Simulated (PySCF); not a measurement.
Compound: [(Me)3Ti]2O, C₆H₁₈OTi₂ (singlet state).
Structure used (PBE0-D3(BJ)/def2-SVP), in Å, numbered top down from 1:
```xyz
27
C6H18OTi2 angstrom
Ti    -0.1666    1.4650   -0.8576
C     -2.0219    1.3525   -1.7417
C      0.2063    3.4454   -0.4415
C      1.2423    0.7838   -2.1969
O     -0.1434    0.4719    0.6267
Ti     0.0790   -1.2041    1.2013
C     -0.9513   -1.5459    2.9485
C      2.0716   -1.5652    1.5713
C     -0.5642   -2.5464   -0.2224
H     -2.3412    0.3017   -1.8465
H     -2.7571    1.8908   -1.1191
H     -1.9831    1.8198   -2.7412
H      1.2184    3.5638   -0.0183
H      0.1366    4.0218   -1.3812
H     -0.5329    3.8345    0.2785
H      0.7470    0.5643   -3.1593
H      1.9808    1.5907   -2.3542
H      1.7720   -0.1192   -1.8527
H     -2.0187   -1.2938    2.8317
H     -0.8555   -2.6149    3.2094
H     -0.5238   -0.9360    3.7625
H      2.1973   -2.6032    1.9263
H      2.4438   -0.8708    2.3437
H      2.6628   -1.4250    0.6500
H     -1.5397   -2.9503    0.1027
H      0.1644   -3.3747   -0.2747
H     -0.6754   -2.1022   -1.2248
```

Level of theory: PBE0-D3(BJ)/def2-SVP geometry optimisation, gas phase in PySCF.

Which atoms are bound to Ti1, and at what distances?

4 atoms: O5 1.786 Å, C3 2.058 Å, C2 2.058 Å, C4 2.060 Å. The nearest atom not counted as bound is H17, at 2.62 Å (others tie with it).

List the angles at Ti1.

```
    angle  degrees  distance of the outer atoms (Å)
C3–Ti1–O5    111.4                             3.18
C4–Ti1–O5    110.3                             3.16
C2–Ti1–O5    109.8                             3.15
C3–Ti1–C4    109.0                             3.35
C2–Ti1–C4    108.6                             3.34
C2–Ti1–C3    107.6                             3.32
```

What is the shape at Ti1?

Tetrahedral: angles from 107.6° to 111.4°; τ4 = (360° − α − β)/141° = 0.98 with α and β the two widest (0 for a square, 1 for a tetrahedron).

Give some angles away from the centre.

Ti1–O5–Ti6 142.3°.

Point group: near C2, missed by 0.30 Å at most; the miss may be what the optimiser left on a soft mode. Charge 0, singlet. PBE0-D3(BJ)/def2-SVP frequencies: not computed here.

The PBE0-D3(BJ)/def2-SVP geometry optimisation behind this (27 atoms in its input) took 7.6 min of wall time on 2 threads of Intel Xeon Platinum 8259CL, with a peak memory of 1.7 GiB. The host was shared, so the time is rough.
